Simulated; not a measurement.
Species: Th I. Configuration: [Rn] 6d2 7s2 (the NIST ground configuration).

Calculated with a radial shooting solver on a logarithmic mesh with Libxc functionals: non-relativistic Kohn-Sham, LDA (Slater exchange, Perdew-Wang correlation), spin-unpolarised, spherical densities, point nucleus; relativity is left out, which matters for an element this heavy.

Energy parts (eV):
part                       energy
total                  -662700.54
kinetic                 662511.42
electron-nucleus      -1572125.39
Hartree                 258062.70
exchange-correlation    -11149.28

Orbitals (lengths in bohr, moments of r in powers of bohr):
| orbital | occ. | eigenvalue (eV) | <r^2> | <1/r> |
|---|---|---|---|---|
| 1s | 2 | -95904.88 | 0.0003776 | 89.40 |
| 2s | 2 | -16554.07 | 0.005808 | 21.18 |
| 2p | 6 | -16006.23 | 0.004266 | 21.23 |
| 3s | 2 | -4138.298 | 0.03515 | 8.316 |
| 3p | 6 | -3870.975 | 0.03209 | 8.282 |
| 3d | 10 | -3370.030 | 0.02434 | 8.232 |
| 4s | 2 | -1028.969 | 0.1598 | 3.743 |
| 4p | 6 | -906.8219 | 0.1608 | 3.667 |
| 4d | 10 | -679.0608 | 0.1608 | 3.513 |
| 4f | 14 | -364.5571 | 0.1549 | 3.265 |
| 5s | 2 | -225.4965 | 0.6879 | 1.722 |
| 5p | 6 | -179.1216 | 0.7556 | 1.632 |
| 5d | 10 | -98.6555 | 0.9616 | 1.429 |
| 6s | 2 | -36.2899 | 3.320 | 0.7501 |
| 6p | 6 | -23.0427 | 4.202 | 0.6653 |
| 6d | 2 | -4.7040 | 9.649 | 0.4481 |
| 7s | 2 | -3.6990 | 23.62 | 0.2715 |

The highest occupied level is 7s at -3.699 eV. The density falls to 0.001 e/bohr^3 at r = 5.61 bohr.

Cost: the run behind this took 0.13 s (wall time) on one thread (processor not recorded).
